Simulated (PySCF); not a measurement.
These 2 structures share the formula C6H4F2. Computed with PySCF 2.14.0, PBE0-D3(BJ)/def2-SVP geometry optimisation, gas phase. Energies are electronic, without zero-point or thermal terms, for one conformer each. No frequencies were run at this level. Point groups hold within 0.08 Å.

Problem. Order them by energy at this level, lowest first, and give relative energies in kcal/mol.
A. `Fc1ccccc1F`
B. `FC1=CC=C(F)C=C1`

Solution. B (0.0), A (3.2).

```json
{"SMILES": "Fc1ccc(F)cc1", "E (Eh)": "-429.95204", "E rel (kcal/mol)": "0.0", "dipole (D)": "0.00", "point group": "D2h", "A, B, C (MHz)": "5668, 1428, 1141"}
{"SMILES": "Fc1ccccc1F", "E (Eh)": "-429.94686", "E rel (kcal/mol)": "3.2", "dipole (D)": "2.27", "point group": "C2v", "A, B, C (MHz)": "3271, 2231, 1326"}
```

Problem. How do the relative energies change in single points at PBE0/pcSseg-1 (no added dispersion term) on the same geometries?

Solution. 
```
      SMILES  PBE0-D3(BJ)/def2-SVP (kcal/mol)  PBE0/pcSseg-1 (kcal/mol)  shift
Fc1ccc(F)cc1                              0.0                       0.0    0.0
  Fc1ccccc1F                              3.2                       3.3   +0.1
```

Each column counts from its own lowest isomer. The order is unchanged; the largest shift is 0.1 kcal/mol.

Wall times with 12 atoms in the input: PBE0/pcSseg-1 NMR shielding (2 runs), 15 to 18 s each; PBE0-D3(BJ)/def2-SVP geometry optimisation (2 runs), 50 to 52 s each. They ran on one thread of Intel Xeon at 2.3 GHz (where recorded). This isn't a like-for-like benchmark. Some hosts were shared, so the times are rough.
